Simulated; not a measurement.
B8C⁻. The state is a doublet with charge -1. Geometry PBE0-D4/def2-SVPD; atoms count from 1.

Cartesian coordinates in Å:
```
C -1.140 1.060 0.108
B -0.840 -0.716 -1.851
B -0.135 -0.151 -0.344
B 0.440 -1.427 -1.354
B 1.269 -1.144 -0.074
B -1.551 0.470 -1.105
B -0.230 1.145 1.222
B 0.943 0.932 2.243
B 1.245 -0.171 1.155
```

The structure comes from a short search, and lower isomers may exist.

**Question.** Estimate the Mulliken populations from the PBE0/def2-TZVPD orbitals of the program.

**Answer.** 
```csv
atom,charge (e),spin (α − β)
C1,0.49,0.04
B2,-0.05,0.08
B3,-0.04,-0.01
B4,-0.18,-0.02
B5,-0.49,0.08
B6,0.02,-0.03
B7,-0.88,0.06
B8,0.13,0.90
B9,0.00,-0.09
```
Mulliken values depend strongly on the basis. With diffuse functions, as here, like atoms can get unlike values, and bond orders can come out too low or too high.

**Question.** Where does the spin sit?

**Answer.** Summed by element: C 0.04, B 0.96, of 1 unpaired in all. Largest on single atoms: B8 0.90, B9 -0.09, B2 0.08.

**Question.** And the Mayer bond orders between heavy atoms (over 0.3)?

**Answer.** C1–B3 0.82 (1.64 Å); C1–B6 1.58 (1.41 Å); C1–B7 1.39 (1.44 Å); B2–B3 0.59 (1.76 Å); B2–B4 1.46 (1.55 Å); B2–B6 1.04 (1.57 Å); B3–B4 0.68 (1.73 Å); B3–B5 0.62 (1.74 Å); B3–B6 0.49 (1.72 Å); B4–B5 1.13 (1.55 Å); B5–B9 1.20 (1.57 Å); B7–B8 0.92 (1.57 Å); B7–B9 0.61 (1.98 Å); B8–B9 1.05 (1.58 Å).
